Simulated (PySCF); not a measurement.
## Predicted spectroscopic data

Calculated, not measured (PySCF 2.14): couplings computed with B3LYP/pcJ-1 (spin–dipole term left out of most H,H and C,H couplings), σ from GIAO-PBE0/pcSseg-1, geometry: PBE0-D3(BJ)/def2-SVP. Relativity neglected, in vacuum, equivalent nuclei averaged, one conformer.

Scale: 1H (31.27 ppm), 13C (184.41 ppm) against TMS (reference shieldings calculated alike). Multiplet labels drop J under 1 Hz and among equivalent protons, and merge close values. Unscaled 3J(H,H) run several per cent high. Where no couplings were computed, multiplicities follow the n + 1 count of equivalent neighbours, and m marks all less simple cases (inequivalent or close neighbours, rings, F or P nearby). Shifts are as computed. Against solution values, carbons near 30 ppm lie about +2 ppm off and those near 130 ppm about +5 ppm. Of 1211 compounds with measured shifts, 218 miss one by over three times the rms of a fit or turn the order of signals round; such compounds aren't used in these exercises.

Compound 1 (C₇H₁₂O). 1H NMR (400 MHz, computed): δ 5.89 (m, 1H), 5.81 (m, 1H), 3.58 (m, 1H), 3.31 (s, 3H), 2.07 (m, 1H), 2.05 (m, 1H), 1.87 (m, 1H), 1.62 (m, 1H), 1.40 (m, 1H), 1.02 (m, 1H). 13C{1H} NMR (computed): δ 141.2, 135.6, 77.7, 56.4, 28.4, 28.0, 22.7. Structure: `C1C=C[C@H](OC)CC1`.

Compound 2 (C₃H₆O). 1H NMR (400 MHz, computed): δ 2.52 (m, 1H), 2.48 (m, 1H), 2.10 (m, 1H), 1.21 (m, 3H). 13C{1H} NMR (computed): δ 46.5, 45.7, 20.1. Structure: Propylene oxide (SMILES C[C@@H]1CO1).

Wall times: B3LYP/pcJ-1 indirect spin-spin coupling (10 atoms), 11 s; PBE0/pcSseg-1 NMR shielding (2 runs, 10 to 20 atoms), 6.9 to 37 s each. They ran on one thread of Intel Xeon Platinum 8259CL (where recorded). This isn't a like-for-like benchmark. Some hosts were shared with other jobs.
